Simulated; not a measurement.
`CC(C)BN` + NH₃ → `NBN` + `CCC`  (ligand exchange at a B–C bond)

Isolated molecules relaxed with PBE0-D4/def2-TZVP; ΔE leaves out vibrations. CBS: MP2 limit from def2 TZ/QZ plus the TZ coupled-cluster correction, frozen cores. This one scheme is used for every species. Functionals use def2-TZVPP. HSE06 is defined as in plane-wave codes. Each species was taken in one conformer, which may not be the lowest.

CCSD(T)/CBS gives -22.8 kcal/mol.

Question: Another level gave -25.4 kcal/mol. Which?
A. BHLYP-D4/def2-TZVPP
B. HF/def2-TZVPP
C. revPBE-D4/def2-TZVPP
D. HSE06-D4/def2-TZVPP

Answer: A. BHLYP-D4 -25.4, HSE06-D4 -23.8, HF/def2-TZVPP -27.6, revPBE-D4 -22.5 kcal/mol.

Largest T1 diagnostic among the species: 0.011.

The D4 term adds +1.6 kcal/mol with B3LYP and +1.0 kcal/mol with PBE0; it sums over pairs of atoms, weighted by their polarisabilities, and B3LYP, whose exchange is more repulsive, gets the larger term. In def2-TZVPP, CCSD(T) changes the Hartree–Fock value by +4.9 kcal/mol (the triples alone add +0.7 kcal/mol) and MP2 changes it by +4.7 kcal/mol.

B3LYP here is the variant with VWN-RPA as its local correlation; programs differ in this.

CCSD(T)/CBS has its own doubt, a few kJ/mol and more with outer-core shells, so smaller differences from it don't rank the levels.

Wall-clock times of runs on species here (4 to 15 atoms): revPBE-D4/def2-TZVPP single point (4 runs), 0.56 to 2.6 s each; PBE0-D4/def2-TZVP vibrational analysis (4 runs), 7.5 s to 3.7 min each. They ran on 2 to 4 threads of AMD EPYC 7R13 or Arm Neoverse V1 (where recorded). Some hosts were shared, and the program was a development build.
